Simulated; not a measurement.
Results of a calculation; reference values are marked as such.
Th18+, 72 electrons, occupied as [Xe] 4f14 5d3 6p1 (not the ground configuration).

Code: a radial shooting solver on a logarithmic mesh with Libxc functionals. Model: scalar-relativistic Kohn-Sham, MS2 meta-GGA, spin-unpolarised, spherical densities, finite nucleus; meta-GGA in the generalised Kohn-Sham scheme; Fermi nuclear charge, rms radius 5.7848 fm.

Energy parts (eV):
total: -716194.47
kinetic: 834457.46
electron-nucleus: -1779129.41
Hartree: 240376.65
exchange-correlation: -11899.17

Orbitals (lengths in bohr, moments of r in powers of bohr; r(90%) holds 90 % of the orbital's charge):
orbital  occ.  eigenvalue (eV)  r(90%)      <r>  <1/r>
1s          2        -110355.4  0.0260  0.01410  117.9
2s          2        -20784.58  0.0924  0.05920  27.80
2p          6        -17458.65  0.0897  0.05486  23.49
3s          2        -5490.871   0.224   0.1526  10.27
3p          6        -4559.710   0.234   0.1564  9.051
3d         10        -3723.786   0.220   0.1421  8.416
4s          2        -1653.939   0.473   0.3308  4.478
4p          6        -1347.959   0.512   0.3549  3.969
4d         10        -1029.894   0.544   0.3683  3.591
4f         14        -690.5903   0.565   0.3652  3.252
5s          2        -624.6697   0.945   0.6748  2.066
5p          6        -525.2989    1.04   0.7419  1.832
5d          3        -414.1518    1.18   0.8266  1.605
6s          0        -318.9932    1.68    1.216  1.127
5f          0        -301.3673    1.39   0.9585  1.342
6p          1        -279.5458    1.84    1.334  1.015

The highest occupied level is 6p at -279.55 eV. The configuration is held as typed, so some empty levels lie below it. The electron density at the nucleus is 5.724e+06 e/bohr^3 (large components only). Summed over all electrons, <r^2> = 14.31 bohr^2, which gives a Langevin (diamagnetic) susceptibility term of -11.3 x 10^-6 cm^3/mol. The density falls to 0.001 e/bohr^3 at r = 2.28 bohr.

Run time: the run behind this took 0.18 s of wall time on one thread (processor not recorded).
